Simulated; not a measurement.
Species: Fr VII. Configuration: [Hg] 7s1 (not the ground configuration). Calculated with a radial shooting solver on a logarithmic mesh with Libxc functionals: Dirac Kohn-Sham, PBEsol, spin-unpolarised, spherical densities, finite nucleus; Fermi nuclear charge, rms radius 5.6951 fm.

Radial electron density D(r) = 4 pi r^2 rho(r):

```
   r/bohr * D(r) (the largest magnitude, 164, reaches the edge; | marks zero)
 0.002303 |                *
 0.003122 |                      *
 0.004265 |                              *
  0.00578 |                                     *
 0.007896 |                                          *
   0.0107 |                                           *
   0.0145 |                                        *
  0.01981 |                                      *
  0.02685 |                                          *
  0.03669 |                                                   *
  0.04972 |                                                      *
  0.06738 |                                              *
  0.09206 |                                             *
   0.1248 |                                                    *
   0.1704 |                                         *
    0.231 |                              *
   0.3131 |                                    *
   0.4277 |                          *
   0.5796 |            *
   0.7919 |         *
    1.073 |     *
    1.466 | *
    1.987 |*
    2.693 *
    3.679 *
    4.986 *
    6.812 *
```

D(r) has 4 maxima, at r = 0.00980, 0.0455, 0.127, 0.321 bohr, and minima at 0.0197, 0.0810, 0.227 bohr, inside which lie 2.06, 11.01, 30.07 electrons.

Time and hardware: the calculation behind this took 0.17 s (wall time) on one thread (processor not recorded).
